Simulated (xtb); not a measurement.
The xtb input:
```
$ xtb mol.xyz --gfn 2 --opt vtight --json

# file mol.xyz
2

C      0.05276524    -0.01579784    -0.58342893
C     -0.04097723     0.02434660     0.57171466
```

### Question
What does this run give for the total energy at the end of the optimisation, dipole moment?

### Answer

* **total energy at the end of the optimisation**: -4.045689 Ha
* **dipole moment**: 0.00 D
